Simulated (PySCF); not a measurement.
Si2GeH8NOF

Si2GeH8NOF is a small molecule, neutral, singlet. The structure, one conformer, was relaxed in the gas phase by PBE0-D3(BJ)/def2-SVP. No frequency run checks that it is a minimum.

SMILES: F[SiH](N[SiH3])[O][GeH3]

```xyz
14

Si    0.074    1.006    0.917
N     1.654    0.449    0.574
Si    2.016   -0.991   -0.354
O    -0.936   -0.206    0.471
Ge   -2.400   -0.272   -0.556
F    -0.324    2.308    0.022
H    -0.096    1.440    2.322
H     2.444    0.969    0.943
H     1.311   -0.984   -1.670
H     3.492   -0.991   -0.589
H     1.649   -2.248    0.363
H    -3.376    0.818   -0.082
H    -2.973   -1.678   -0.339
H    -1.972   -0.048   -2.014
```
Atom numbers follow the order of the file, from 1.

Shieldings: GIAO PBE0/pcSseg-1. Shifts are against computed references at the same level: H TMS (σ 31.27 ppm), Si TMS (σ 352.0 ppm). Core levels by delta-SCF with SCAN, pcX-2 on the ionised atom and pcseg-1 elsewhere, spin-free X2C (2p3/2 is the spin-free 2p value less a third of a first-order spin-orbit splitting); from the vacuum level, for chosen atoms.

Task: Give the shieldings and core levels atom by atom.

Result: 
```csv
atoms,bonded to,σ (ppm),δ (ppm),core level (eV)
Si1,1 F + 1 N + 1 O + 1 H,392.6,-40.6,2p3/2 108.19
N2,2 Si + 1 H,239.7,-,1s 404.43
Si3,1 N + 3 H,407.7,-55.7,2p3/2 107.14
O4,1 Ge + 1 Si,304.6,-,1s 537.66
Ge5,1 O + 3 H,1411.3,-,-
F6,1 Si,301.1,-,1s 691.98
H7,1 Si,26.57,4.70,-
H8,1 N,30.81,0.46,-
H9 H10 H11,1 Si,26.61,4.66,-
H12 H13 H14,1 Ge,25.97,5.30,-
```

Values are those of this one static structure, with the three H of a rotating XH3 group averaged; atoms that internal rotation interchanges would show their mean in an NMR spectrum.

Task: Which of Si1, Si3 holds its core electrons tightest, and by how much against the loosest?

Result: Si1 (bonded to 1 F + 1 N + 1 O + 1 H), by 1.05 eV over Si3 (bonded to 1 N + 3 H).

Task: By CAM-B3LYP/def2-SVPD (TDDFT singlets, Tamm-Dancoff triplets, ionisation by delta-SCF), where does absorption start, and what does vertical ionisation take?

Result: The lowest singlet lies at 6.82 eV (f 0.008), the strongest of the first 6 at 8.02 eV (f 0.063), the lowest triplet at 6.48 eV; vertical ionisation takes 10.00 eV.

Shieldings and excitations lack spin-orbit coupling, which matters at and next to atoms heavier than Zn.

Time and hardware: 3 timed runs behind this (inputs of 14 atoms) needed 23 s to 2.9 min of wall time each, on one thread of Arm Neoverse V1. Of these: PBE0/pcSseg-1 NMR shielding, 23 s; TDDFT CAM-B3LYP/def2-SVPD, 2.9 min. Each time covers all that its run computed. The hosts were shared with other jobs, which can slow a run.
